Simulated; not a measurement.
One composition, many first guesses: O2Ti. Multiplicity 1 throughout.

A. linear chain, atoms in the order Ti-O-O
B. linear chain, atoms in the order O-Ti-O
C. zigzag chain, atoms in the order O-O-Ti
D. planar ring, atoms in the order O-Ti-O
E. planar ring, atoms in the order O-O-Ti
F. zigzag chain, atoms in the order Ti-O-O

### Question
Pick the start or starts whose final structure lies lowest (PBE/def2-TZVP, restricted as run).

### Answer
B and D and E (final structure: network as at the start; a bent chain O–Ti–O; C2v).

|  | first stationary point | final structure | point group | ΔE (kcal/mol) |
|---|---|---|---|---|
| A | minimum | a linear chain Ti–O–O | C∞v | 145.4 |
| B | saddle of order 2 (D∞h; mode on O/Ti; against the end: O–Ti 1.72 against 1.65 Å; sorted bond angles differing by up to 69°) | network as at the start; a bent chain O–Ti–O | C2v | 0.0 |
| C | minimum | planar, 3 bonds (2 O with 2 neighbours, 1 Ti with 2 neighbours) | C2v | 105.6 |
| D | minimum | network as at the start; a bent chain O–Ti–O | C2v | 0.0 |
| E | minimum | network as at the start; a bent chain O–Ti–O | C2v | 0.0 |
| F | minimum | planar, 3 bonds (2 O with 2 neighbours, 1 Ti with 2 neighbours) | C2v | 105.6 |

A symmetric start tends to keep its symmetry and may stop on a saddle point; such points were followed down their imaginary modes. ΔE is the electronic energy of the final structure above the lowest one found. Bonds are judged by distance (1.2 times the sum of covalent radii, 1.32 for bridging hydrogen, 1.5 where pieces are held stiffly; atoms across a flat four-ring of two O, N, S or halogen bridges, and doubly bridged s-block atoms, are not joined). The ring starts D and E are triangles whose O–O distance is too long to count as a bond, so their starting network is already O–Ti–O. A few starts can't show that the lowest structure is among them.
The multiplicity was held at 1; other spin states were not compared, and one may lie lower.
